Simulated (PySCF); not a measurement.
Sn(Me)2(OH)(NMe2) (C4H13NOSn), SMILES [OH][Sn]([N](C)C)([CH3])[CH3].

The structure is a stationary point at B3LYP-D3(BJ)/def2-SVP. The def2 effective core potentials stand for the cores of Sn; spin–orbit coupling is left out. Other conformers were not sampled.

The numbers are results of TDA-LC-ωPBE/def2-SVPD (PySCF 2.14.0), not measurements.

Vertical excitations. 

| state | energy (eV) | λ (nm) | f | main pairs |
|---|---|---|---|---|
| S1 | 5.77 | 215 | 0.031 | HOMO→LUMO 62 %, HOMO→LUMO+4 20 % |
| S2 | 6.71 | 185 | 0.032 | HOMO→LUMO+1 28 %, HOMO→LUMO+4 26 %, HOMO→LUMO+2 16 %, HOMO→LUMO+3 14 % |
| S3 | 6.84 | 181 | 0.089 | HOMO→LUMO+2 32 %, HOMO→LUMO+1 30 %, HOMO→LUMO+3 14 % |
| S4 | 6.94 | 179 | 0.048 | HOMO−1→LUMO 42 %, HOMO−1→LUMO+1 13 %, HOMO→LUMO+1 7 % |
| S5 | 7.22 | 172 | 0.004 | HOMO→LUMO+3 48 %, HOMO→LUMO+2 24 %, HOMO→LUMO+6 10 % |
| S6 | 7.51 | 165 | 0.039 | HOMO→LUMO 23 %, HOMO→LUMO+8 14 %, HOMO→LUMO+4 12 %, HOMO→LUMO+1 11 % |
| T1 | 5.19 | 239 | 0 | HOMO→LUMO 43 %, HOMO→LUMO+4 29 %, HOMO→LUMO+8 9 % |
| T2 | 6.24 | 199 | 0 | HOMO−1→LUMO 27 %, HOMO→LUMO+1 21 %, HOMO→LUMO+4 8 %, HOMO−1→LUMO+1 5 % |
Triplets are in the Tamm–Dancoff approximation.
